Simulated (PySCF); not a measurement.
C6H9N.
Bonds: N1–C2 (triple), C2–C3, C3–C4, C4–C5, C5–C6, C6–C7, C3–C7. Hydrogens: H8 on C3; H9, H10 on C4; H11, H12 on C5; H13, H14 on C6; H15, H16 on C7.

Computed geometry: GFN2-xTB, gas phase.

Question: What internal coordinates does the optimisation give?

Answer: 
```tsv
bond	length (Å)	order
N1≡C2	1.144	triple
C2–C3	1.441	single
C3–C4, C3–C7	1.548	single
C4–C5, C6–C7	1.528	single
C5–C6	1.525	single
C3–H8	1.094	single
C4–H9, C7–H15	1.091	single
C4–H10, C7–H16	1.090	single
C5–H11, C6–H13	1.090	single
C5–H12, C6–H14	1.090	single
```

Bonds in one row agree within 0.01 Å and their mean is given. Orders are formal, as drawn. A selection of angles:
```tsv
angle	degrees
N1–C2–C3	178.8
C2–C3–C4	110.5
C2–C3–C7	110.4
C2–C3–H8	107.7
C4–C3–C7	106.1
C4–C3–H8	110.8
C3–C4–C5	104.5
C3–C4–H9	111.9
C3–C4–H10	109.5
C5–C4–H9	112.7
C5–C4–H10	110.0
H9–C4–H10	108.3
C4–C5–C6	103.0
C4–C5–H11	112.3
C4–C5–H12	110.1
C6–C5–H11	112.9
C6–C5–H12	109.9
H11–C5–H12	108.6
C5–C6–H13	109.7
C5–C6–H14	112.8
C7–C6–H13	110.2
C7–C6–H14	112.1
H13–C6–H14	108.4
C6–C7–H15	110.0
C6–C7–H16	112.4
C3–C7–C6	105.2
C3–C7–H15	109.7
C3–C7–H16	111.6
```

Torsions: C2–C3–C4–C5 102° (anticlinal); C3–C4–C5–C6 37° (synclinal); C4–C5–C6–C7 -43° (synclinal); C5–C6–C7–C3 31° (synclinal); C2–C3–C7–C6 -128° (anticlinal). The mirror-image conformer, all signs reversed, is as good.

The C–C distances run from 1.441 Å (C2–C3, drawn single) to 1.549 Å (C3–C7, drawn single), a spread of 0.108 Å. The 5-membered ring C3–C4–C5–C6–C7 has internal angles of 103.0° to 106.1° (sum 522°, against 540° for a flat polygon); it is puckered, 0.18 Å rms from its mean plane, widest ring torsion 43°.

Point group: C1 (no symmetry element, even within 0.4 Å). No GFN2-xTB frequencies stand behind this structure, so it isn't proved a minimum. One conformer, not necessarily the lowest.

Timing: the B3LYP/pcJ-1 indirect spin-spin coupling run behind this (16 atoms in its input) needed 63 s on one thread (processor not recorded).
